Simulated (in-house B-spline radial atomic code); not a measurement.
Inner levels of moscovium as electrons are removed. A shift is the extra binding of the orbital against the neutral atom ([Rn] 5f14 6d10 7s2 7p3). Computed with a radial B-spline atomic code at the basis-set limit: non-relativistic Hartree-Fock, average of the configuration, point nuclei.

For ions that NIST doesn't list, the configuration is carried over from the isoelectronic series.

This level leaves out relativity, spin-orbit splitting included, which matters for heavy ions.

| ion | configuration | shift of 1s (eV) | shift of 3s (eV) | shift of 2p (eV) | radius of 1s (bohr) | radius of 3s (bohr) | radius of 2p (bohr) | Σ<r²> (bohr²) | change of density at nucleus (bohr⁻³) |
| --- | --- | --- | --- | --- | --- | --- | --- | --- | --- |
| Mc83+ | [Ar] 3d10 4s2 4p2 | 6048.37 | 5552.05 | 5958.05 | 0.013128 | 0.12993 | 0.04575 | 0.55615 | 1868.13 |
| Mc84+ | [Ar] 3d10 4s2 4p1 | 6199.32 | 5671.88 | 6096.99 | 0.013128 | 0.12982 | 0.045742 | 0.48999 | 2049.33 |
| Mc85+ | [Ar] 3d10 4s2 | ? | ? | ? | ? | ? | ? | ? | ? |
| Mc86+ | [Ar] 3d10 4s1 | ? | ? | ? | ? | ? | ? | ? | ? |
| Mc87+ | [Ar] 3d10 | 6642.2 | 6023.27 | 6508.41 | 0.013127 | 0.12965 | 0.045719 | 0.2905 | -8063.53 |
| Mc88+ | [Ar] 3d9 | 6926.53 | 6215.64 | 6778.94 | 0.013127 | 0.12924 | 0.045687 | 0.27578 | -7715.67 |
| Mc89+ | [Ar] 3d8 | 7213.15 | 6409.07 | 7051.42 | 0.013127 | 0.12884 | 0.045655 | 0.26133 | -7364.03 |
| Mc90+ | [Ar] 3d7 | 7502.06 | 6603.57 | 7325.84 | 0.013127 | 0.12844 | 0.045622 | 0.24712 | -7008.61 |

(1) Fill in the row of Mc85+.

(2) Fill in the row of Mc86+.

## Answers

(1) shift of 1s (eV): 6351.24; shift of 3s (eV): 5792.27; shift of 2p (eV): 6236.73; radius of 1s (bohr): 0.013128; radius of 3s (bohr): 0.12971; radius of 2p (bohr): 0.045734; Σ<r²> (bohr²): 0.42457; change of density at nucleus (bohr⁻³): 2232.19.

(2) shift of 1s (eV): 6496.3; shift of 3s (eV): 5907.52; shift of 2p (eV): 6372.21; radius of 1s (bohr): 0.013127; radius of 3s (bohr): 0.12972; radius of 2p (bohr): 0.045726; Σ<r²> (bohr²): 0.35719; change of density at nucleus (bohr⁻³): -2880.85.

Run times: 9 timed runs behind this took 0.03 to 0.12 s of wall time each (median 0.05 s), on one thread (processor not recorded).
